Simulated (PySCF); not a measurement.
**Cost of excited-state runs on `C[C@]1(CF)C[C@]1(F)Br`, C$_{5}$H$_{7}$BrF$_{2}$**

Geometry (Å), atoms numbered from 1 in this order:
```xyz
15

C     0.4466   -0.8725   -1.2137
C    -0.0178   -0.0931   -0.0056
C    -0.3943   -0.9643    1.1758
F    -1.5219   -1.6892    0.8777
C    -0.8013    1.1901   -0.2073
C     0.5957    1.2376    0.3091
F     0.7895    1.5797    1.6061
Br    2.0279    1.9504   -0.7634
H     0.5840   -0.2229   -2.0741
H    -0.2982   -1.6258   -1.4629
H     1.3911   -1.3725   -1.0028
H    -0.6240   -0.3719    2.0668
H     0.3966   -1.6883    1.4007
H    -0.9850    1.5242   -1.2170
H    -1.5932    1.4267    0.4885
```

PySCF with density fitting, on 1 thread of an Arm Neoverse N1, shared host. Command: `OMP_NUM_THREADS=1 python excited_run.py task.json out`

(1) How long does this run take, and how much memory?
- circular dichroism and optical rotation, BHandHLYP/def2-SVPD; 12 states

## Answers

(1) 
```tsv
run	level	basis functions	wall time	peak memory (GiB)
circular dichroism and optical rotation	BHandHLYP/def2-SVPD	243	3.3 min	1.1
```
Times from a shared host are rough.
